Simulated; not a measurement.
Values are calculated unless marked as measured or tabulated.
Valence configurations of neutral meitnerium (all share [Rn]). Level of theory: non-relativistic Kohn-Sham, TPSS, spin-polarised, spherical densities, point nucleus; open shells are filled with parallel spins first (spin-orbit coupling, left out, can overturn this in heavy ions); meta-GGA in the generalised Kohn-Sham scheme; relativity is left out, which matters for an element this heavy (a radial shooting solver on a logarithmic mesh with Libxc functionals). Energies are relative to 5f14 6d7 7s2; eigenvalues in eV for spin up.

\begin{tabular}{lrrrrrr}
valence & E (eV) & moment (Bohr magnetons) & e(5f) & e(6d) & e(7p) & e(7s) \\ \hline
5f14 6d7 7s2 & 0.000 & 3 & -68.981 & -10.130 & - & -4.845 \\
5f13 6d7 7s2 7p1 & 72.013 & 5 & -80.827 & -14.903 & -2.798 & -6.838 \\
5f14 6d6 7s2 7p1 & 7.702 & 5 & -73.549 & -13.896 & -2.827 & -6.824 \\
5f11 6d7 7s2 7p3 & 245.38 & 9 & -104.91 & -24.453 & -5.046 & -10.227 \\
5f12 6d8 7s2 7p1 & 141.28 & 5 & -88.120 & -15.889 & -2.775 & -6.848 \\
5f10 6d8 7s2 7p3 & 327.78 & 9 & -112.46 & -25.617 & -5.066 & -10.298 \\
5f14 6d8 7s1 & -3.766 & 3 & -65.542 & -7.451 & - & -3.952 \\
5f13 6d8 7s2 & 62.810 & 3 & -76.086 & -10.968 & - & -4.781 \\
5f12 6d6 7s2 7p3 & 167.86 & 9 & -97.381 & -23.271 & -5.025 & -10.150 \\
5f14 6d9 & -5.743 & 1 & -62.399 & -4.794 & - & - \\
\end{tabular}

A standard periodic table (an extrapolation for this element) lists [Rn] 5f14 6d7 7s2 as the ground configuration; this level of theory puts 5f14 6d9 lower, by 5.743 eV. The energies are those of spherical high-spin densities, not of single terms. Relativity is left out, which favours d and f over s occupation in heavy atoms.

Timing: 10 timed runs behind this took 0.36 to 0.39 s of wall time each (median 0.38 s), on one thread (processor not recorded).
